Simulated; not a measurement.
Species: At XXVI. Configuration: [Kr] 4d10 4f14 (the NIST ground configuration). Method: scalar-relativistic Kohn-Sham, LDA (Slater exchange, VWN5 correlation), spin-polarised, spherical densities, finite nucleus; Fermi nuclear charge, rms radius 5.5391 fm; computed with a radial shooting solver on a logarithmic mesh with Libxc functionals.

Normalised radial functions P(r) = r R(r), r in bohr:

r,4p,4d,4f
0.0009653,0.0075,0.0000,0.0000
0.001395,0.0136,0.0001,0.0000
0.002015,0.0247,0.0003,0.0000
0.002935,0.0452,0.0007,0.0000
0.00424,0.0809,0.0018,0.0000
0.006127,0.1421,0.0048,0.0000
0.008852,0.2419,0.0126,0.0002
0.01279,0.3912,0.0321,0.0006
0.01848,0.5821,0.0786,0.0021
0.0267,0.7535,0.1811,0.0077
0.03858,0.7522,0.3795,0.0259
0.05574,0.3662,0.6899,0.0803
0.08053,-0.4339,1.0058,0.2212
0.1164,-1.0975,0.9905,0.5218
0.1681,-0.6523,0.2469,1.0058
0.2429,0.9065,-1.0302,1.5017
0.3509,1.8888,-1.7786,1.6381
0.5071,1.3148,-1.3512,1.2299
0.7326,0.3830,-0.4948,0.5691
1.059,0.0380,-0.0712,0.1284

4p: eigenvalue -1384.3 eV, 2 radial nodes at r = 0.0670, 0.199 bohr, <r> = 0.384 bohr, 90 % of the charge inside 0.555 bohr. 4d: eigenvalue -1114.0 eV, 1 radial node at r = 0.181 bohr, <r> = 0.398 bohr, 90 % of the charge inside 0.588 bohr. 4f: eigenvalue -818.15 eV, 0 radial nodes, <r> = 0.397 bohr, 90 % of the charge inside 0.613 bohr.

The run behind this took 0.22 s (wall time) on one thread (processor not recorded).
